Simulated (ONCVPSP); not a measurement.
**Plane-wave convergence, ONCV potential for Ga (Z = 31)**

ONCVPSP 4.0.1 input, shortened (lines: element, Z, core and valence counts, functional; n l f; lmax; l rc ep ncon nbas qcut; lloc lpopt rc5 dvloc0; l nproj debl; icmod fcfact rcfact), revPBE, scalar-relativistic:

```
  Ga 31.00    5    3  -102130      upf
    1    0    2.00
    2    0    2.00
    2    1    6.00
    3    0    2.00
    3    1    6.00
    3    2   10.00
    4    0    2.00
    4    1    1.00
    2
    0    2.05    0.00    4    8    3.90
    1    2.70    0.00    4    7    3.00
    2    1.00    0.00    4    9   16.80
    4    5    0.70    4.00
    0    2    3.10
    1    3    2.00
    2    2    0.40
    0    0.00    0.00
```

In the d channel the program set the typed energies aside and used -0.702, 0.250 Ha.

Problem. For each optimised wave give the share of its norm inside rc, the residual kinetic energy above qcut (Ha) and the cutoffs (Ha) for errors of 10, 1, 0.1 and 0.01 mHa per electron.

Solution.

```
         wave  norm inside rc  residual KE  10 mHa  1 mHa  0.1 mHa  0.01 mHa
           4s           0.428      3.0e-04     4.3    6.5     14.6      39.2
s projector 2           0.140      9.2e-03     7.5   13.3     44.5      54.1
           4p           0.373      7.0e-05     1.3    2.1      3.1      16.7
p projector 2           0.226      1.1e-02     4.6   10.5     24.7      28.7
p projector 3           0.140      1.3e-01     7.2   10.6     23.3      34.9
           3d           0.742      6.7e-07    90.4  106.7    119.7     129.8
d projector 2           0.020      4.0e-08    61.0   84.3    102.7     117.2
```

The occupied waves need 107 Ha and 120 Ha for 1 and 0.1 mHa. Note: ghosts flagged at negative energy: s at -158.5 eV; GHOST(+) flagged for p at 121.2 eV. A true bound ghost makes a file unfit for plane-wave use. 2 of 4 tests not solved or not reliable.

The ONCVPSP run behind this took 3 s (wall time) on one thread (processor not recorded).
